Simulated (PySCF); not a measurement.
Ionisation of `FCc1ccccc1` (C7H7F)

Parent: `FCc1ccccc1` (C7H7F). Atom numbers as in the mapped SMILES `[F:1][CH2:2][c:3]1[cH:4][cH:5][cH:6][cH:7][cH:8]1`.

Energies: ωB97X-D3(BJ)/ma-def2-TZVP (PySCF, density fitting, integration grid level 2) on PBE0-D3(BJ)/def2-SVP structures. The prefix ma- adds one diffuse s and one diffuse p function on all atoms but H. Thermal corrections: PBE0-D3(BJ)/def2-SVP frequencies, unscaled, ideal gas at 298.15 K and 1 bar, quasi-RRHO entropy.

Frontier levels of the parent: HOMO -9.68 eV, LUMO 1.08 eV.

Oxidation to the radical cation:
| Property | Result |
| --- | --- |
| Vertical ionisation energy (electronic) | 9.43 eV |
| Adiabatic ionisation energy (with zero-point energy) | 8.94 eV |
| Adiabatic, electronic part | 9.02 eV |
| Vertical gap at the product's structure | 8.79 eV |
| Inner reorganisation energy (four-point) | 638 meV |
| Relaxation of product / of parent | 414 / 223 meV |
| ⟨S²⟩ of the product | 0.772 |
| Largest spin populations | C6 0.45, C3 0.38, C4 0.10 |
| Largest changes of atomic charge | C3 0.19, C6 0.17 |
| Distances that move most (Å) | C3–C4 1.398 → 1.438; F1–C2 1.377 → 1.344; C6–C7 1.395 → 1.425; C3–C8 1.399 → 1.427 |
| Potential in DMF | 6.75 V absolute, 2.20 V against Fc+/Fc computed at 4.54 V (solvation -20 → -230 kJ/mol) |

Solvents are IEF-PCM continua (electrostatics only, gas-phase structures); absolute potentials refer to an electron at rest in vacuum. Fc+/Fc in DMF, 4.54 V, is ωB97X-D3(BJ)/ma-def2-TZVP on PBE0-D3(BJ)/def2-SVP structures with GFN2-xTB thermal terms. Benchmark calculations put it near 5.0 V in acetonitrile and DMSO, so it is about 0.5 V low, and the value against it can read up to that much too high.

Measured values (NIST Chemistry WebBook, evaluated or the median of agreeing entries): vertical ionisation energy 9.55 eV (computed 9.43, difference -0.12); adiabatic ionisation energy 9.20 eV (computed 8.94, difference -0.26).

Differences come from unrounded values, so a last digit can differ from that of the printed terms.

Timing: the PySCF run behind this (15 atoms in its input) took 37 min on one thread of Arm Neoverse V1, with a peak memory of 1.7 GiB. The host was shared, so the time is rough.
